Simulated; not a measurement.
Reading a saddle point

A first-order saddle point of CH9Cl3OSi2, singlet, PBE0-D4/def2-TZVP, with one imaginary mode of 1052i cm⁻¹:

```
16
angstrom
Si 0.0695 -0.7669 -0.4987
Si -0.6102 0.5645 1.5356
Cl -0.4290 -2.3262 0.9270
Cl 1.9385 -1.4595 -1.0179
C -1.2895 -1.1165 -1.7196
H 1.9616 1.4282 -0.2011
Cl 0.4307 1.3366 -1.5166
H 1.0966 0.4943 0.8504
O 2.1934 1.1298 0.7266
H -0.3971 2.0407 1.6264
H -0.4261 -0.0495 2.8688
H -1.9727 0.3493 0.9896
H -2.1888 -0.5664 -1.4338
H -0.9864 -0.7871 -2.7131
H -1.5146 -2.1831 -1.7151
H 2.1242 1.9118 1.2914
```

Basis: def2-TZVPP and def2-QZVPP; cores frozen in the correlated methods. Extrapolation: Hartree–Fock as exp(−7.88 √X), correlation as X^−2.97.

**Question.** Which contacts change along the imaginary mode, and what lies on either side? (Judge from chemistry; the calculation decides.)

**Answer.** By the calculation: The step is CH₆Cl₂Si₂ ([CH3][Si]([SiH3])([Cl])[Cl]) + HCl + H₂O → CH₃Cl₃Si ([CH3][Si]([Cl])([Cl])[Cl]) + SiH₄ + H₂O, with the molecules in contact on both sides. Shortening one way: Si1–Cl7, Si2–H8, H6–O9; lengthening the same way: Si1–Si2, H6–Cl7, H8–O9.
```tsv
pair	one side (Å)	saddle (Å)	other side (Å)
Si1–Cl7	4.15	2.36	2.05
Si2–H8	3.86	1.84	1.48
H6–O9	1.69	1.00	0.96
Si1–Si2	2.34	2.52	4.91
H6–Cl7	1.32	2.02	2.83
H8–O9	0.97	1.27	3.40
```

**Question.** Which side is lower, and how far does the saddle lie above each? (To be estimated.)

**Answer.** The calculation gives: The side with Si1–Cl7, Si2–H8, H6–O9 short is lower by 0.756 eV; the saddle lies 2.843 eV above it and 2.087 eV above the other (CCSD(T) at an estimated basis limit (MP2 extrapolated from triple and quadruple zeta, plus CCSD(T) − MP2 in triple zeta); electronic energies).

The T1 diagnostic stays at or below 0.011.

Labels in which every atom is bracketed show which atoms are joined, not bond orders.

For scale, one of the runs: CCSD(T)/def2-TZVPP, 398 basis functions, launched by `dft run in.yaml --threads 4 --pin off --events-out ev --progress --plain --max-ram 66560MiB --backend cuda --devices 0, --max-vram 37GiB`. The run took 19 s on 4 CPU threads of an AMD EPYC 7R13 and a share of one NVIDIA H100 (shared host), with 1.7 GiB of host memory at its peak.
